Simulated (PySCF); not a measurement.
Predicted microwave data (PBE0-D3(BJ)/def2-SVP geometry optimisation, gas phase (PySCF)) for one isomer of C3H6FNSi:

| Item | Value |
| --- | --- |
| Rotational constants | A = 8327, B = 958.6, C = 877.7 MHz |
| Dipole components | \|μa\| = 0.08 D, \|μb\| = 0.15 D, \|μc\| = 0.04 D |
| Inertial defect | -12.11 u·Å² |
| κ | -0.98 |

Question: Which structure is it? (One computed conformer of each.)
A. `[NH2:1][SiH2:2][C:3]#[C:4][CH2:5][F:6]` with H–N1–Si2–C3 69° and -69°
B. `[CH2:1]=[N:2]/[CH:3]=[CH:4]\[SiH2:5][F:6]` with C1–N2–C3–C4 180°, C3–C4–Si5–F6 180°
C. `[H]/[N:4]=[CH:3]\[C:2](=[CH2:1])[SiH2:5][F:6]` with C1–C2–C3–N4 -170°, C1–C2–Si5–F6 136°

Answer: A. It is N[SiH2]C#CCF, a near-prolate asymmetric top. The candidates at the same level (rigid rotor, commonest isotopes):

```json
{"SMILES": "C=N/C=C\\[SiH2]F", "A (MHz)": "9419", "B (MHz)": "1356", "C (MHz)": "1203", "μa (D)": "3.73", "μb (D)": "0.81", "μc (D)": "0.00", "Δ (u·Å²)": "-6.13", "point group": "Cs", "rotor": "near-prolate asymmetric top"}
{"SMILES": "[H]/N=C\\C(=C)[SiH2]F", "A (MHz)": "3554", "B (MHz)": "2534", "C (MHz)": "1595", "μa (D)": "0.12", "μb (D)": "3.40", "μc (D)": "0.38", "Δ (u·Å²)": "-24.76", "point group": "C1", "rotor": "asymmetric top"}
{"SMILES": "N[SiH2]C#CCF", "A (MHz)": "8327", "B (MHz)": "958.6", "C (MHz)": "877.7", "μa (D)": "0.08", "μb (D)": "0.15", "μc (D)": "0.04", "Δ (u·Å²)": "-12.11", "point group": "–", "rotor": "near-prolate asymmetric top"}
```

`C=N/C=C\[SiH2]F` has B 41 % too high; `[H]/N=C\C(=C)[SiH2]F` has B 164 % too high. No structure here is proved a minimum.

Run times: 3 timed runs behind this (PBE0-D3(BJ)/def2-SVP geometry optimisation; inputs of 12 atoms) needed 23 to 78 s of wall time each, on one thread of Arm Neoverse V1 or Arm Neoverse V2. The hosts were shared with other jobs, which can slow a run.
